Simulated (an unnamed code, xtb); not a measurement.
Two structures of C3H5K

We compare X, a singlet given by its coordinates, with Y, a singlet given by its coordinates. Both are isolated molecules in the gas phase, relaxed with PBE0-D3(BJ)/def2-SVP.

X (Å):

```xyz
9

C     0.6826    0.7443   -1.4045
C     0.2971    0.6812    1.0985
C     0.3084    1.2750   -0.1667
K    -1.4495   -0.8540   -0.4917
H     1.3446   -0.1350   -1.4385
H    -0.1537    2.2757   -0.2125
H     0.7137    1.3900   -2.2859
H     0.0562    1.2822    1.9790
H     0.9246   -0.2040    1.2868
```

Close contacts (Å): C1–C3 1.40, C1–K4 2.82, C2–C3 1.40, C2–K4 2.82, C3–K4 2.78, C1–H5 1.10, C1–H7 1.09, C2–H8 1.09, C2–H9 1.10, C3–H6 1.10.

Y (Å):

```yaml
atoms:
  - { symbol: C, position_ang: [-1.7045, 0.2447, -0.9928] }
  - { symbol: C, position_ang: [-0.7756, 1.1382, -0.2249] }
  - { symbol: C, position_ang: [-1.2777, 1.7368, 0.8748] }
  - { symbol: K, position_ang: [1.5378, 2.2609, 0.1419] }
  - { symbol: H, position_ang: [-1.2985, -0.7805, -1.0618] }
  - { symbol: H, position_ang: [-1.8039, 0.5842, -2.0394] }
  - { symbol: H, position_ang: [-2.7297, 0.1706, -0.5660] }
  - { symbol: H, position_ang: [-0.6972, 2.4200, 1.5295] }
  - { symbol: H, position_ang: [-2.3190, 1.6078, 1.2363] }
```

Close contacts (Å): C1–C2 1.50, C2–C3 1.35, C2–K4 2.60, C3–K4 2.96, C1–H5 1.10, C1–H6 1.10, C1–H7 1.11, C3–H8 1.11, C3–H9 1.11, K4–H8 2.64.

Energies in hartree; the thermal terms are from PBE0-D3(BJ)/def2-SVP harmonic frequencies (ideal gas, rigid rotor, one conformer each, 600 K, 1 atm) and include the zero-point energy:

|  | X | Y |
| --- | --- | --- |
| E, CCSD(T)/def2-TZVP | −716.392752 | −716.371342 |
| zero-point energy | 0.066726 | 0.066610 |
| H(600 K) − E | 0.085613 | 0.085514 |
| G(600 K) − E | −0.001739 | −0.004142 |

Problem. Work out ΔE, ΔE₀, ΔH and ΔG for X → Y in kJ/mol (1 Eh = 2625.50 kJ/mol) and the equilibrium ratio [Y]/[X].

Solution. 1. ΔE = −716.371342 − (−716.392752) = +0.021410 Eh = +56.21 kJ/mol.
2. ΔE₀ = ΔE + ΔZPE = +0.021410 + (−0.000116) Eh = +55.91 kJ/mol.
3. ΔH = ΔE + (−0.000099) Eh = +55.95 kJ/mol.
4. ΔG = ΔE + (−0.002403) Eh = +49.90 kJ/mol, so ΔS = (ΔH − ΔG)/T = +10.1 J/(mol K).
5. kT = 1.9001 mEh, so K = [Y]/[X] = exp(−ΔG/kT) = exp(−10.00) ≈ 4.5 × 10^−5.

Structure X is favoured at this temperature. An error of 4 kJ/mol in ΔG would change K by a factor of 2.2. Mirror images and further conformers aren't counted.

Other levels gave ΔE = +68.1 (PBE0-D3(BJ)/def2-SVP); +47.0 (HF/def2-TZVP); +66.5 (MP2/def2-TZVP) kJ/mol. The correlated steps freeze 8 core orbitals; the last core shell of K is correlated, in a basis made for valence electrons. Programs: unnamed code.
